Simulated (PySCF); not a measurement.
**What settings do to a single point of [Ce(H2O)4]3+**

The sound run of [Ce(H2O)4]3+ (doublet) uses PySCF 2.14.0, UKS PBE0, Ce def2-SVP with ECP28, O def2-SVP, H def2-SVP; non-relativistic Hamiltonian with scalar-relativistic core potentials where named; density fitting; no spin-orbit coupling, grid (50, 194), threshold 1e-8 Eh and 55 cycles, at the relaxed geometry:

```xyz
13

Ce    0.0000    0.0000    0.0000
O     1.3678    1.3727    1.3637
H     1.9329    1.1039    2.1215
H     1.5351    2.3382    1.2883
O    -1.3678   -1.3637    1.3727
H    -1.5351   -1.2883    2.3382
H    -1.9329   -2.1215    1.1039
O     1.3678   -1.3727   -1.3637
H     1.5351   -2.3382   -1.2883
H     1.9329   -1.1039   -2.1215
O    -1.3678    1.3637   -1.3727
H    -1.9329    2.1215   -1.1039
H    -1.5351    1.2883   -2.3382
```

There Ce1 has a Mulliken charge of 1.86 e and the dipole about the centre of mass is 0.00 D. Each run below changes one thing and starts from free metal ions and neutral atoms unless it says otherwise; with 55 cycles, smearing, a level shift and second-order steps follow where DIIS fails, and their cycles count. Energy shifts count from the sound run. On f atoms grids over 110 angular points are at least (60, 302).

| change | outcome | cycles | energy shift (eV) | largest force component (eV/Å) | charge on Ce1 (e) | dipole about the centre of mass (D) |
| --- | --- | --- | --- | --- | --- | --- |
| O2 put 1.1 Å from Ce1, limit 85 cycles | not converged | 85 | – | – | – | – |
| grid (99, 590) | converged | 14 | -0.0038 | 0.01 | 1.86 | 0.00 |
| start from a density of up to 30 smeared cycles (not counted) | converged | 32 | 0.0246 | 0.03 | 1.86 | 0.05 |

One further run converged with energy shift (eV) 3.38, largest force component (eV/Å) 3.88, charge on Ce1 (e) 2.01, dipole about the centre of mass (D) 0.02. Which change was it?
A. charge changed by +1, spin kept, limit 81 cycles
B. threshold 1e-05
C. all coordinates × 1.12

C.

And the other changes listed?


| change | outcome | cycles | energy shift (eV) | largest force component (eV/Å) | charge on Ce1 (e) | dipole about the centre of mass (D) |
| --- | --- | --- | --- | --- | --- | --- |
| charge changed by +1, spin kept, limit 81 cycles | refused | – | – | – | – | – |
| threshold 1e-05 | converged | 7 | 0.0001 | 0.01 | 1.86 | 0.00 |

Started from ions, an open shell can land on another state than the sound run's, and that then enters the shifts.

Forces carry noise of the integration grid, about 0.01 to 0.03 eV/Å.

Open shells may have lower solutions than the one found. No other spin state of this charge was computed.

Time and hardware: 7 of the runs behind this (PySCF; inputs of 13 atoms; 1 unconverged or failed) lasted 12 to 80 s of wall time each (median 43 s), on 4 threads of Arm Neoverse V1. The hosts were shared, so the times are rough.
